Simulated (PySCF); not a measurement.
PySCF was given this input:
```python
from pyscf import gto, scf, dft, solvent

mol = gto.M(
    atom='''
C    -0.99234661    1.09496073   -0.35614038
C     0.28554489    1.34087140   -0.23863688
Si    1.12141884   -0.34667843    0.21898314
C    -0.58504643   -1.15349629    0.16062675
C    -1.51210849   -0.23220329   -0.15114814
H     0.78242154    2.28301249   -0.36732801
H     1.72118786   -0.30964898    1.55102984
H     2.03428825   -0.79977890   -0.82830472
H    -0.84488504   -2.18601106    0.33912658
H    -2.56913654   -0.43487089   -0.24849571
''',
    basis='6-31g',
    spin=1,
    verbose=4,
)

mf = dft.UKS(mol)
mf.xc = 'm062x'
mf = mf.ddCOSMO()
mf.with_solvent.eps = 1.8819
mf.kernel()
```

What does this run give for the number of basis functions, <S^2>, total energy, Mulliken (on the basis functions themselves) charges in atom order, dipole moment, nuclear repulsion energy?


The number of basis functions is 59. The <S^2> is 0.765, the total energy comes out as -444.610250 Ha and the Mulliken (on the basis functions themselves) charges in atom order comes out as C1 0.11, C2 -0.54, Si3 0.71, C4 -0.47, C5 -0.16, H6 0.18, H7 -0.09, H8 -0.09, H9 0.17, H10 0.18. The dipole moment is 1.17 D and the nuclear repulsion energy is 191.7182 Eh.

These values belong to the state on which the SCF converged, which isn't shown to be the lowest.
